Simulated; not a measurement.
A set of 12 reactions (hydrogenolysis), with CCSD(T)/CBS values in kJ/mol:

| reaction | ΔE |
| --- | --- |
| `C[N](C)[GaH][Br]` + H₂ → `C[N](C)[GaH2]` + HBr | 121.3 |
| `[SiH3]C[O][ZnH]` + H₂ → `C[O][ZnH]` + SiH₄ | -33.2 |
| `C/C=C/CC` + H₂ → `C/C=C/C` + CH₄ | -68.0 |
| `CCCOC(=O)OC` + H₂ → `COC=O` + `CCCO` | -8.1 |
| `B[Si](O)([SiH3])Cl` + H₂ → `O[SiH]([SiH3])Cl` + BH₃ | -46.0 |
| `C[SiH](F)CS` + H₂ → `F[SiH2]CS` + CH₄ | -13.9 |
| `C[Si](C)(C)[CH2][Ga]([F])[Cl]` + H₂ → `C[Si](C)(C)C` + `[F][GaH][Cl]` | 5.5 |
| `NC1=C[SiH]1N` + H₂ → `NC1=C[SiH2]1` + NH₃ | 44.9 |
| `C=C(F)[SiH](O)O` + H₂ → `C=C[SiH](O)O` + H–F | -105.3 |
| `O[SiH](O)C[SiH2]Cl` + H₂ → `O[SiH2]O` + `C[SiH2]Cl` | 4.3 |
| `CO[Si](O)([SiH3])Cl` + H₂ → `CO[SiH](O)Cl` + SiH₄ | -25.6 |
| `[NH2][In]([Cl])[Cl]` + H₂ → `[NH2][InH][Cl]` + HCl | 88.5 |

Program: an electronic-structure code. Geometries: PBE0-D4/def2-TZVP. ΔE: electronic, gas phase. CCSD(T)/CBS is the MP2 limit (def2-TZVPP, def2-QZVPP) plus CCSD(T) − MP2 in def2-TZVPP, frozen cores. This one scheme is used for every species. Double bonds are as drawn, so ΔE can hold a change between cis and trans. DFT in def2-TZVPP. Elements past krypton have def2 core potentials. For Br, Ga, In outer-core shells are correlated without core-valence functions, which leaves a few kJ/mol of doubt a bond. Scalar relativity is left out up to krypton. Each species was taken in one conformer, which may not be the lowest. Close contacts that the SMILES don't draw, and that count in the energies: Cl···B 2.33 Å in `B[Si](O)([SiH3])Cl`.

(1) Give the mean, mean absolute and largest difference (level minus CCSD(T)/CBS, kJ/mol) for: PBE-D4, r2SCAN-D4, PBE0-D4, ωB97X-V, ωB97M-V, B2PLYP, PBE, r2SCAN, MP2/def2-TZVPP, SCS-MP2/def2-TZVPP, CCSD(T)/def2-TZVPP, MP2/def2-QZVPP, MP2/CBS(def2), CCSD/CBS(def2). (An estimate is asked.)

The largest T1 diagnostic in the set is 0.017, for `C[O][ZnH]` (customary mark 0.02).

CCSD(T)/CBS is a level of theory with its own doubt, and the functionals carry their triple-zeta basis error, so these figures describe this set and don't rank the functionals.

Answers

(1) The program gave:
```json
{"level": "PBE-D4", "mean": "5.8", "mean absolute": "9.1", "largest": "34.0"}
{"level": "r2SCAN-D4", "mean": "5.0", "mean absolute": "6.6", "largest": "22.0"}
{"level": "PBE0-D4", "mean": "1.7", "mean absolute": "5.4", "largest": "16.5"}
{"level": "ωB97X-V", "mean": "-1.0", "mean absolute": "5.1", "largest": "16.8"}
{"level": "ωB97M-V", "mean": "-0.1", "mean absolute": "4.3", "largest": "14.3"}
{"level": "B2PLYP", "mean": "-6.1", "mean absolute": "7.6", "largest": "-16.2"}
{"level": "PBE", "mean": "-0.9", "mean absolute": "10.3", "largest": "27.7"}
{"level": "r2SCAN", "mean": "3.1", "mean absolute": "6.0", "largest": "21.6"}
{"level": "MP2/def2-TZVPP", "mean": "1.9", "mean absolute": "3.2", "largest": "6.4"}
{"level": "SCS-MP2/def2-TZVPP", "mean": "-4.0", "mean absolute": "4.2", "largest": "-12.4"}
{"level": "CCSD(T)/def2-TZVPP", "mean": "-2.3", "mean absolute": "3.0", "largest": "-5.5"}
{"level": "MP2/def2-QZVPP", "mean": "3.1", "mean absolute": "4.1", "largest": "8.1"}
{"level": "MP2/CBS(def2)", "mean": "4.2", "mean absolute": "5.2", "largest": "10.2"}
{"level": "CCSD/CBS(def2)", "mean": "-5.0", "mean absolute": "5.0", "largest": "-11.5"}
```

Wall times of runs on species here (2 to 19 atoms): PBE-D4/def2-TZVPP single point (35 runs), 0.1 to 12 s each on 2 to 4 threads, plus one NVIDIA H100 GPU for 6 of the runs; r2SCAN-D4/def2-TZVPP single point (35 runs), 0.2 to 11 s each on 2 to 4 threads, plus one NVIDIA H100 GPU for 6 of the runs; B97M-V/def2-TZVPP single point (28 runs), 0.15 to 24 s each on 2 to 4 threads, plus one NVIDIA H100 GPU for 4 of the runs; wB97M-V/def2-TZVPP single point (35 runs), 0.15 to 20 s each on 2 to 4 threads, plus one NVIDIA H100 GPU for 6 of the runs; MP2/def2-QZVPP single point (24 runs), 3.5 to 42 s each on 2 to 4 threads, plus one NVIDIA H100 GPU for 7 of the runs; PBE0-D4/def2-TZVP vibrational analysis (24 runs), 0.15 s to 3.2 min each on 2 to 4 threads. They ran on various AMD EPYC, Arm Neoverse and Intel Xeon processors (where recorded). Some hosts and some GPUs were shared, and the program was a development build.
